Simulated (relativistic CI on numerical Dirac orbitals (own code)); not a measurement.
Calculated at this level of theory: Dirac-Coulomb-Breit CI, KLI orbitals optimised for each configuration, model QED (radiative potential, 1s self-energy scaled to tabulated hydrogen-like ionisation energies up to Z = 110 and extrapolated), unscaled Slater integrals (own radial code, finite nucleus).

The strongest absorption lines from the ground level of an ion, among the configurations computed and to levels below about 5140 eV (vacuum wavelength in Å, gf): 4.1838 (0.11), 5.9813 (0.052), 6.5152 (0.0063), 6.6225 (1.6), 7.6640 (0.77), 19.370 (2.6), 24.861 (0.74), 30.734 (0.0061).

(1) Which ion is it?
A. Lv70+
B. Lv68+
C. Ds64+
D. Rf58+

## Answers

(1) A. Lv70+ has 46 electrons and the ground level 4s²4p⁶4d¹⁰ ¹S0; the strongest line goes to 4s²4p⁶4d⁹4f ¹P°1. The pattern of lines fixes the number of electrons, and along that sequence the line energies rise steadily with the charge (about as its square where n changes within one kind of shell, about linearly where n is kept but much faster in heavy ions where fine structure, which grows about as Z⁴, sets the gap, and irregularly where shells cross), which fixes Z. Configurations outside the model, such as inner-shell arrays, can give stronger lines. At this charge energies of transitions that change n are usually good to better than 1 %, and those within a shell (Δn = 0) to a few per cent.

LS names give the leading component of a level, which can be under half, so a name can repeat, a term be missing and a line seem to break the LS rules.

Cost: the calculation behind this took 3.2 s of wall time on one thread of Arm Neoverse N1. The host was shared with other jobs.
